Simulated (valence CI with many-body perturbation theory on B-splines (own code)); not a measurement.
Results of a calculation; reference values are marked as such.
## From CI to CI+MBPT in Es²⁶⁺

Level of theory: relativistic CI+MBPT: five valence electrons over a frozen Dirac-Fock core [Xe] 4f14, a basis of 7 s, 7 p, 8 d, 6 f, 4 g, 1 h functions for each j, with the one-electron correlation potential Σ1 (screened to all orders), the two-electron term Σ2, the three-electron term Σ3, Breit, model QED; selected single and double excitations, second order for the rest (own B-spline code, finite nucleus).

No measured spectrum was set against this ion. As an estimate, large intervals hold to a few tenths of a per cent, small ones and those within an open d or f shell to about a per cent. Only levels of the ground parity were solved; by the run's estimate the other parity begins above the list, which can be wrong where configurations are misplaced.

Each rung adds one term. CI alone is the Dirac-Coulomb CI over the frozen core; QED comes last and gives the full result, which names the levels. Energies are above (5d3/2^4 5d5/2) J=5/2 on the same rung, in cm⁻¹.

Levels are named by their leading jj configuration (3d3/2^4 stands for four electrons in 3d with j = 3/2), which in mixed levels can hold well under half, so a name can repeat and another be missing. Letters in brackets count levels of one name in rising energy.

```csv
Level,CI alone,Σ1,Σ2,Σ3,Breit,QED,Full
(5d3/2^3 5d5/2^2) J=5/2 [a],109312,+1486,+1200,+527,-1964,+326,110887
(5d3/2^3 5d5/2^2) J=7/2 [a],135637,+1489,-263,-112,-1982,+320,135088
(5d3/2^3 5d5/2^2) J=3/2 [a],137376,+1486,+940,-267,-1882,+322,137976
(5d3/2^3 5d5/2^2) J=11/2,143021,+1514,-1505,-27,-2241,+322,141083
(5d3/2^3 5d5/2^2) J=9/2,151121,+1530,-1292,-270,-2109,+324,149305
(5d3/2^3 5d5/2^2) J=5/2 [b],156481,+1549,-311,-478,-2092,+332,155480
(5d3/2^3 5d5/2^2) J=1/2,161879,+1593,+465,-600,-2022,+341,161656
(5d3/2^3 5d5/2^2) J=7/2 [b],166916,+1530,-1294,-899,-2014,+323,164562
(5d3/2^3 5d5/2^2) J=3/2 [b],197689,+1633,+1020,-1206,-2006,+347,197476
(5d3/2^2 5d5/2^3) J=5/2 [a],242292,+2925,+2420,+203,-3828,+639,244651
(5d3/2^2 5d5/2^3) J=7/2 [a],261594,+2992,+895,-126,-4018,+648,261985
(5d3/2^2 5d5/2^3) J=11/2,267084,+3012,-484,+26,-4232,+648,266053
(5d3/2^2 5d5/2^3) J=9/2 [a],269175,+2996,+143,-212,-4108,+646,268641
(5d3/2^2 5d5/2^3) J=1/2 [a],273651,+3013,+1504,-457,-3891,+652,274471
(5d3/2^2 5d5/2^3) J=13/2,281326,+3038,-1585,-136,-4427,+649,278865
(5d3/2^2 5d5/2^3) J=3/2 [a],277385,+2994,+3269,-586,-3887,+652,279827
(5d3/2^2 5d5/2^3) J=5/2 [b],281327,+3007,+991,-622,-3978,+649,281374
(5d3/2^2 5d5/2^3) J=9/2 [b],294611,+3012,+1290,-702,-4086,+650,294776
(5d3/2^2 5d5/2^3) J=7/2 [b],299666,+3035,-230,-989,-4141,+651,297993
```

The middle columns are the shifts that each term adds.

Q: How does the ionisation energy move along the ladder, and which term matters most?

A: CI alone 734.85, + Σ1 736.99, + Σ2 739.24, + Σ3 739.27, + Breit 739.02, + QED 739.05 eV. The largest step is Σ2, 2.25 eV, with Σ1 about as large (2.13). NIST lists 738 ± 4 eV (theoretical).

The run behind this took 5.9 min on one thread of Arm Neoverse V1. The host was shared with other jobs.
